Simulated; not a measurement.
Ga(H)(F)2(AsH3) (AsF₂GaH₄), SMILES [AsH3].[GaH]([F])[F] (of its parts, which are bonded in the computed structure), neutral, multiplicity 1. Atoms are numbered in the order given.

```xyz
8

Ga     0.4837     1.0342     0.1767
H      1.9808     1.1769    -0.2072
F     -0.0301     0.8805     1.8643
F     -0.8007     1.7231    -0.8290
As    -0.4009    -1.4589    -0.3495
H     -0.4971    -2.0416    -1.7447
H     -1.8578    -1.5960     0.0295
H      0.1104    -2.7002     0.3530
```

Geometry: B3LYP-D3(BJ)/def2-SVP. The structure was generated by enumeration; whether it is a known compound was not checked.

Two levels are set side by side: PBE-D3(BJ)/def2-SVP and B3LYP-D3(BJ)/def2-SVP. Each level has its own optimised geometry; the coordinates shown are those of the second. Differences are taken from unrounded values.

| quantity | B3LYP-D3(BJ) |
|---|---|
| mean bond length (Å) | 1.762 |
| bond Ga1–F3 (Å) | 1.771 |
| bond Ga1–F4 (Å) | 1.771 |
| bond Ga1–As5 (Å) | 2.697 |
| bond Ga1–H2 (Å) | 1.552 |
| bond As5–H6 (Å) | 1.515 |
| bond As5–H7 (Å) | 1.512 |
| bond As5–H8 (Å) | 1.515 |

**Question.** What does PBE-D3(BJ) give, and how far is it from B3LYP-D3(BJ)? (The exact figures need the calculation; the answer reports its results.)

**Answer.** 
```json
[
 {"quantity": "mean bond length (Å)", "PBE-D3(BJ)": "1.768", "PBE-D3(BJ) minus B3LYP-D3(BJ)": "0.006"},
 {"quantity": "bond Ga1–F3 (Å)", "PBE-D3(BJ)": "1.784", "PBE-D3(BJ) minus B3LYP-D3(BJ)": "0.013"},
 {"quantity": "bond Ga1–F4 (Å)", "PBE-D3(BJ)": "1.784", "PBE-D3(BJ) minus B3LYP-D3(BJ)": "0.013"},
 {"quantity": "bond Ga1–As5 (Å)", "PBE-D3(BJ)": "2.674", "PBE-D3(BJ) minus B3LYP-D3(BJ)": "-0.024"},
 {"quantity": "bond Ga1–H2 (Å)", "PBE-D3(BJ)": "1.561", "PBE-D3(BJ) minus B3LYP-D3(BJ)": "0.009"},
 {"quantity": "bond As5–H6 (Å)", "PBE-D3(BJ)": "1.526", "PBE-D3(BJ) minus B3LYP-D3(BJ)": "0.011"},
 {"quantity": "bond As5–H7 (Å)", "PBE-D3(BJ)": "1.521", "PBE-D3(BJ) minus B3LYP-D3(BJ)": "0.009"},
 {"quantity": "bond As5–H8 (Å)", "PBE-D3(BJ)": "1.526", "PBE-D3(BJ) minus B3LYP-D3(BJ)": "0.011"}
]
```

GGA bonds tend to be longer and softer than those of functionals with exact exchange. Differences between two approximate levels are no errors against the true value.
